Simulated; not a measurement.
**Molecular dynamics of CH8AlAs**

Input file:

```yaml
crystal:
  periodic: [false, false, false]
  atoms:
    - { symbol: Al, position_ang: [-0.873982, -0.379769, -0.333776] }
    - { symbol: C, position_ang: [1.00213, -1.117914, 0.347484] }
    - { symbol: H, position_ang: [-1.024381, -0.729951, -1.880658] }
    - { symbol: H, position_ang: [-1.961441, -0.50924, 0.821292] }
    - { symbol: H, position_ang: [0.642818, 0.34357, 0.058648] }
    - { symbol: As, position_ang: [0.168904, 2.159024, -0.247568] }
    - { symbol: H, position_ang: [1.882008, -1.087728, -0.324524] }
    - { symbol: H, position_ang: [1.317919, -0.915327, 1.389663] }
    - { symbol: H, position_ang: [0.619955, -2.165728, 0.325076] }
    - { symbol: H, position_ang: [-0.705342, 2.28917, 1.012128] }
    - { symbol: H, position_ang: [-1.068586, 2.113993, -1.167866] }
basis:
  gaussian: { orbitals: def2-SVP }
hamiltonian:
  xc: pbe
  dispersion: d4
md:
  timestep: 0.5
  n_steps: 200
  ensemble: nve
  temperature: 300.0
  initial_velocities: maxwell_boltzmann
  seed: 7832
```

Command:

```bash
$ dft run input.yaml --threads 2 --pin off --max-ram 3072MiB --backend cpu --events-out ev --progress --plain --runs-dir out
```

It starts at the highest image of a converged band, a first-order saddle point between two minima.

Output, in part (step lines, the closing report, with atoms numbered from 0):

```
md step     0: t =     0.00 fs  T =   300.0 K  F+E_penalty+E_count = -68578.98646660 eV  E_kin = 0.349002 eV  conserved = -68578.63746460 eV  (29 SCF iters)
[... lines left out ...]
Total energy: -68579.32895097 eV, -2520.2438542095 hartree
Atom 0 at    -1.023086    -1.254870    -0.245373 Å, force     1.466984     0.378688     0.075231 eV/Å
Atom 1 at     0.818201    -1.830075     0.386309 Å, force    -0.779476     0.158690     0.209615 eV/Å
Atom 2 at    -1.059292    -0.991207    -1.835800 Å, force    -0.424935    -0.120990     0.083739 eV/Å
Atom 3 at    -2.068789    -0.774963     0.862102 Å, force    -0.285136    -0.148787    -0.093755 eV/Å
Atom 4 at     0.971028     1.491692    -1.218674 Å, force    -0.326540     1.011069     0.706610 eV/Å
Atom 5 at     0.247237     2.601755    -0.256375 Å, force    -0.051256    -1.811202    -0.863983 eV/Å
Atom 6 at     1.581663    -1.791114    -0.393976 Å, force     0.216723    -0.139209    -0.640770 eV/Å
Atom 7 at     1.206713    -1.144831     1.163445 Å, force    -0.178970     0.146250     0.301719 eV/Å
Atom 8 at     0.847570    -2.840125     0.838001 Å, force    -0.003164    -0.153186     0.046227 eV/Å
Atom 9 at    -0.753619     1.400151     0.093699 Å, force     0.313191     0.662029     0.053140 eV/Å
Atom 10 at    -0.661832     2.992341    -1.449408 Å, force     0.052579     0.016647     0.122227 eV/Å
Dipole moment:    -0.004430     0.015161    -0.008270 e Å
```

The steps, from the saved trajectory:

| time (fs) | T (K) | potential energy less start (eV) | conserved less start (meV/atom) |
| --- | --- | --- | --- |
| 0 | 300 | 0.000 | 0.00 |
| 3 | 260 | 0.047 | 0.03 |
| 6 | 225 | 0.088 | 0.03 |
| 9 | 243 | 0.067 | 0.04 |
| 12 | 325 | -0.029 | 0.00 |
| 15 | 390 | -0.104 | 0.05 |
| 18 | 543 | -0.283 | -0.03 |
| 21 | 558 | -0.300 | 0.01 |
| 24 | 540 | -0.279 | 0.02 |
| 27 | 579 | -0.325 | -0.03 |
| 30 | 512 | -0.246 | 0.03 |
| 33 | 505 | -0.239 | -0.02 |
| 36 | 478 | -0.207 | 0.02 |
| 39 | 502 | -0.235 | 0.03 |
| 42 | 646 | -0.403 | -0.01 |
| 45 | 691 | -0.455 | -0.02 |
| 48 | 646 | -0.402 | 0.00 |
| 51 | 594 | -0.342 | -0.01 |
| 54 | 515 | -0.250 | 0.04 |
| 57 | 593 | -0.340 | 0.00 |
| 60 | 643 | -0.400 | -0.01 |
| 63 | 636 | -0.391 | 0.01 |
| 66 | 643 | -0.399 | -0.01 |
| 69 | 589 | -0.335 | 0.03 |
| 72 | 629 | -0.382 | 0.01 |
| 75 | 676 | -0.438 | -0.03 |
| 78 | 614 | -0.364 | 0.03 |
| 81 | 620 | -0.373 | -0.03 |
| 84 | 540 | -0.279 | 0.03 |
| 87 | 541 | -0.280 | 0.03 |
| 90 | 621 | -0.373 | -0.03 |
| 93 | 621 | -0.373 | 0.04 |
| 96 | 727 | -0.498 | -0.05 |
| 99 | 659 | -0.417 | -0.01 |

The run went to its last step. The conserved energy stayed within 0.062 meV per atom of its start (net change 0.018 meV per atom), so the integration is sound. The kinetic energy rose, since the run started high on the potential surface and went downhill. It ends in pieces (AsH3 + CH5Al), so much of that is their flight and rotation, not heat. A run of 0.1 ps of so small a system gives no equilibrium averages. The orbitals stay closed-shell, which can raise the energy where a bond breaks towards radicals; this wasn't checked here.

Between its relaxed ends the band would form Al1–As6, C2–H5 and break Al1–C2, H5–As6. These pairs go: Al1–As6 2.75 → 4.06 Å, C2–H5 1.53 → 3.69 Å, Al1–C2 2.13 → 2.03 Å, H5–As6 1.90 → 1.64 Å. In the last frame they stand as before the step (other bonds may differ from the relaxed reactants and products). Also parted: Al1–H5 1.73 → 3.53 Å. It ends as AsH3 + CH5Al. Pairs count as bonded within 1.25 times the sum of covalent radii (0.12 Å more for H–H).

Last frame:

```xyz
11
Properties=species:S:1:pos:R:3
Al -1.023 -1.255 -0.245
C 0.818 -1.830 0.386
H -1.059 -0.991 -1.836
H -2.069 -0.775 0.862
H 0.971 1.492 -1.219
As 0.247 2.602 -0.256
H 1.582 -1.791 -0.394
H 1.207 -1.145 1.163
H 0.848 -2.840 0.838
H -0.754 1.400 0.094
H -0.662 2.992 -1.449
```

The run took 3.6 min on 2 threads of Intel(R) Xeon(R) Platinum 8488C (Sapphire Rapids) (shared host), peak memory 0.16 GiB.
